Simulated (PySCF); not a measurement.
Match the calculated data to a structure.

All candidates are C3H6OSi.

- Polarisability: 62.3 au [B3LYP/def2-SVPD]
- 13C NMR: chemical shifts (computed TMS as zero) by class: 117.2 (2 C), 2.9 (1 C) ppm [GIAO PBE0/pcSseg-1]
- NMR, other nuclei: isotropic shieldings of nuclei other than C and H, by class: 320 (1 O), 370 (1 Si) ppm [GIAO PBE0/pcSseg-1]
- XPS: Si2p3/2 106.8, C1s 290.4, C1s 290.8 (×2), O1s 538.4, Si1s 1846.6 eV [ΔSCF SCAN, pcX-2 on the ionised atom, pcseg-1 elsewhere, spin-free X2C, 2p3/2 from a spin–orbit splitting computed afterwards within the 2p shell]
- 1H NMR: chemical shifts (computed TMS as zero) by class: 7.27 (2 H), 4.76 (2 H), 0.80 (1 H), 0.72 (1 H) ppm [GIAO PBE0/pcSseg-1]
- Rotational structure: rotational constants A, B, C: 12.268, 2.215, 2.163 GHz [GFN2-xTB]

Gas-phase values; electronic properties from PySCF, density fitting. Levels stand in brackets. One conformer (not necessarily the lowest) at the GFN2-xTB geometry, without solvent, vibrations or thermal averaging. NMR classes are plain means over equivalent atoms (diastereotopic ones count apart unless rotation or inversion swaps them), as if these changed places fast.

Question: Which candidate is it?
A. `C=CC(=O)[SiH3]`
B. `CC1=CO[SiH2]1`
C. `O=C[SiH]1CC1`
D. `O[SiH2]C1C=C1`
E. `C1=CO[SiH2]C1`

Answer: D. It is `O[SiH2]C1C=C1`. Numbering: `[OH:1][SiH2:2][CH:3]1[CH:4]=[CH:5]1`. Its formula, C3H6OSi, gives 2 degrees of unsaturation: 1 ring and 1 π bond in the structure found. 3 carbons fall into 2 classes; from least to most shielded: alkene CH carbon [C4/C5] (117.2 ppm, 2 C), ring sp3 carbon bound to silicon [C3] (2.9 ppm). Hydrogen classes from least to most shielded: 2 H on 2 alkene CH carbons, C4/C5 (7.27 ppm), 2 H on an oxygen-bound silicon, Si2 (4.76 ppm), 1 H on an sp3 carbon bound to silicon, C3 (0.80 ppm), 1 H on a silanol oxygen, O1 (0.72 ppm). The other shieldings belong to: 320 ppm, silanol oxygen [O1]; 370 ppm, oxygen-bound silicon [Si2]. The core levels belong to: Si2p3/2 106.8 eV, oxygen-bound silicon [Si2]; C1s 290.4 eV, sp3 carbon bound to silicon [C3]; C1s 290.8 eV, alkene CH carbon [C4/C5]; O1s 538.4 eV, silanol oxygen [O1]; Si1s 1846.6 eV, oxygen-bound silicon [Si2]. The hole state at 290.8 eV has ⟨S²⟩ = 0.83 against 0.75, so that value is less sure. The optimised geometry has point group Cs and is an asymmetric top.

The others, at the same levels:
- `O=C[SiH]1CC1` fails: its computed 13C shifts are 243.2 (1 C), -0.4 (2 C) ppm, 1H shifts are 11.52 (1 H), 3.06 (1 H), 1.22 (2 H), 0.82 (2 H) ppm and rotational constant A is 11.578 GHz (against 12.268 GHz).
- `CC1=CO[SiH2]1` fails: it has 3 carbon classes against 2; its computed 13C shifts are 168.7 (1 C), 125.3 (1 C), 15.4 (1 C) ppm, core binding energies are Si2p3/2 107.5, C1s 289.6, C1s 290.7, C1s 291.7, O1s 537.7, Si1s 1847.3 eV and 1H shifts are 7.34 (1 H), 5.71 (2 H), 1.78 (3 H) ppm.
- `C1=CO[SiH2]C1` fails: it has 3 carbon classes against 2; its computed 13C shifts are 156.0 (1 C), 108.4 (1 C), 15.7 (1 C) ppm, core binding energies are Si2p3/2 107.3, C1s 290.0, C1s 290.3, C1s 291.7, O1s 538.2, Si1s 1847.1 eV and 1H shifts are 6.54 (1 H), 5.47 (1 H), 5.24 (2 H), 1.83 (2 H) ppm.
- `C=CC(=O)[SiH3]` fails: it has 3 carbon classes against 2; its computed 13C shifts are 235.0 (1 C), 151.2 (1 C), 141.7 (1 C) ppm, core binding energies are Si2p3/2 106.9, C1s 291.0, C1s 291.1, C1s 292.8, O1s 537.4, Si1s 1846.5 eV and 1H shifts are 6.80 (1 H), 6.48 (1 H), 6.39 (1 H), 4.25 (3 H) ppm.

Each candidate is one conformer, not necessarily the lowest. Dipoles, sizes and rotational constants follow the conformer. The torsions of the flexible species, by atom-mapped SMILES:
- `[OH:1][SiH2:2][CH:3]1[CH:4]=[CH:5]1`: O1–Si2–C3–C4 -150°, H–O1–Si2–C3 180°
- `[O:1]=[CH:2][SiH:3]1[CH2:4][CH2:5]1`: O1–C2–Si3–C4 -153°
- `[CH2:1]=[CH:2][C:3](=[O:4])[SiH3:5]`: C1–C2–C3–O4 -174°

Time and hardware: 11 timed runs behind this (inputs of 11 atoms) took 10 s to 2.2 min of wall time each (median 24 s), on one thread of various Arm Neoverse and Intel Xeon processors. Of these: PBE0/pcSseg-1 NMR shielding (5 runs), 10 to 28 s each; TDDFT B3LYP/def2-SVPD, 14 s. Each time covers all that its run computed. The hosts were shared, so the times are rough.
